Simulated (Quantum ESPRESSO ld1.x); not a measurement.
Results of a calculation; reference values are marked as such.
Lr69+, configuration [Ar] 3d10 4s2 4p4.

Level of theory: scalar-relativistic Kohn-Sham, LDA (Slater exchange, Perdew-Wang correlation), spin-polarised, spherical densities, point nucleus; open shells are filled with parallel spins first (ld1.x of Quantum ESPRESSO 7.5).

Energy parts (eV):
| part | energy |
|---|---|
| total | -903530.7 |
| kinetic | 1159496.9 |
| electron-nucleus | -2190165.0 |
| Hartree | 137458.0 |
| exchange-correlation | -10320.6 |

Orbitals (lengths in bohr, moments of r in powers of bohr; r(max) is where P^2 peaks):
| orbital | occ. | eigenvalue (eV) | <r> | r(max) |
|---|---|---|---|---|
| 1s up | 1 | -158786 | 0.01138 | 0.006458 |
| 1s down | 1 | -158782 | 0.01138 | 0.006458 |
| 2s up | 1 | -34683.1 | 0.04772 | 0.04002 |
| 2s down | 1 | -34680.6 | 0.04772 | 0.04002 |
| 2p up | 3 | -28327.8 | 0.04625 | 0.03564 |
| 2p down | 3 | -28324.6 | 0.04625 | 0.03564 |
| 3s up | 1 | -12186.4 | 0.1222 | 0.1137 |
| 3s down | 1 | -12183.1 | 0.1221 | 0.1137 |
| 3p up | 3 | -10444.0 | 0.1285 | 0.1192 |
| 3p down | 3 | -10440.4 | 0.1285 | 0.1193 |
| 3d up | 5 | -9264.32 | 0.1170 | 0.09761 |
| 3d down | 5 | -9260.97 | 0.1170 | 0.09761 |
| 4s up | 1 | -5925.78 | 0.2426 | 0.2403 |
| 4s down | 1 | -5913.54 | 0.2425 | 0.2401 |
| 4p up | 3 | -5278.90 | 0.2581 | 0.2572 |
| 4p down | 1 | -5266.43 | 0.2582 | 0.2571 |
| 4d up | 0 | -4808.73 | 0.2551 | 0.2518 |
| 4d down | 0 | -4796.81 | 0.2551 | 0.2516 |
| 5s up | 0 | -3485.83 | 0.4070 | 0.4225 |
| 5s down | 0 | -3479.32 | 0.4075 | 0.4229 |

The highest occupied level is 4p down at -5266.4 eV. The density falls to 0.001 e/bohr^3 at r = 0.68 bohr. Summed over all electrons, <r^2> = 0.7646 bohr^2, which gives a Langevin (diamagnetic) susceptibility term of -0.606 x 10^-6 cm^3/mol. Spin moment in Bohr magnetons: 2.

Timing: the run behind this took 1.8 s of wall time on one thread (processor not recorded).
